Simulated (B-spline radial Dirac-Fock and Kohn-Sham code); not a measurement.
**Levels of muonic ²⁰⁸Ra**

Nucleus: ²⁰⁸Ra, Fermi distribution (skin thickness 2.3 fm), rms radius 5.585 fm (measured, Angeli and Marinova 2013).

Calculated with a radial finite-basis atomic code, using the Dirac equation of a negative muon with reduced mass in the field of a spherical finite nucleus, with the Uehling potential to all orders; nuclear polarisation, deformation, hyperfine structure, self-energy, higher-order vacuum polarisation, relativistic recoil and electron screening are left out. For strongly deformed nuclei the low levels mix with nuclear rotations, which this model lacks.

```csv
level,binding (keV),"point nucleus, no QED (keV)",vacuum polarisation (keV),⟨r⟩ (fm)
1s1/2,11670,24650,73.254,8.0
2s1/2,4058,6354,22.048,23.1
2p1/2,5505,6354,37.379,14.5
2p3/2,5287,5591,34.476,15.2
3s1/2,2005,2735,8.736,47.0
3p1/2,2453,2735,12.610,35.8
3p3/2,2398,2507,12.011,36.7
3d3/2,2513,2507,12.758,28.9
3d5/2,2457,2448,11.877,29.9
```

Q: By how much does the finite nuclear size lower the 1s binding energy?

A: By 13050 keV, 52.96 % of the point-nucleus value (point value plus vacuum polarisation less the binding energy). The 1s orbit has ⟨r⟩ = 8.0 fm.
